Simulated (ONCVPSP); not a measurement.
BLYP ONCV dataset for thorium, fully relativistic all-electron reference.

Th, optimised norm-conserving Vanderbilt (ONCV), made with ONCVPSP 4.0.1 (BLYP, fully relativistic). Core [Xe] 4f14 5d10, reference 6s2 6p6 6d2 7s1.75 7p0.25. Waves: 6s+7s: rc 2.30 bohr, ncon 4, nbas 8, qcut 4.5 1/bohr, 3 projectors, debl 2.4 Ha; 6p+7p: rc 2.90 bohr, ncon 4, nbas 8, qcut 5 1/bohr, 3 projectors, debl 2.2 Ha; 6d: rc 3.80 bohr, ncon 3, nbas 7, qcut 3.4 1/bohr, 2 projectors, debl 2.7 Ha; f scattering state at 0.05 Ha: rc 4.15 bohr, ncon 4, nbas 8, qcut 2.7 1/bohr, 2 projectors, debl 2.6 Ha. Local part: polynomial inside 2.25 bohr (lpopt 4, dvloc0 0 Ha). Core correction: Teter function, fcfact 5.75, rcfact 1.75.

Open shells are filled in proportion to 2j + 1.

In the f channel the program set the typed energies aside and used -0.128, 2.472 Ha (j = l + 1/2; the other j can differ).

All-electron outer shells of the reference configuration (BLYP, scalar-relativistic, ld1.x):

| shell | level (eV) | outermost node (bohr) | outermost maximum (bohr) |
| --- | --- | --- | --- |
| 5d | -90.94 | 0.44 | 0.83 |
| 6s | -46.07 | 0.81 | 1.40 |
| 6p | -23.45 | 0.92 | 1.67 |
| 7s | -4.47 | 1.82 | 3.49 |
| 6d | -3.16 | 1.13 | 2.43 |
| 7p | -1.30 | 2.27 | 4.95 |

Calculated quality:

* Cutoffs needed: 8.4 Ha and 11 Ha (the cutoffs (Ha) at which the residual kinetic energy of the hardest occupied pseudo-wave falls to 1 and 0.1 mHa per electron)
* Ghost test: no bound ghost flagged but for a GHOST(-) flag that falls on a real empty level of the atom; GHOST(+) flagged for d3/2 at 219.4 eV
* Largest excitation error: -50 meV (all-electron minus pseudo) for 6s2 6p6 6d2 7s0 7p0, out of 4 test configurations
* rms error of d²Exc/dni dnj: 5.04 mHa without and 1.56 mHa with the model core

Generation and tests took about 19 s on one core of a shared server CPU.
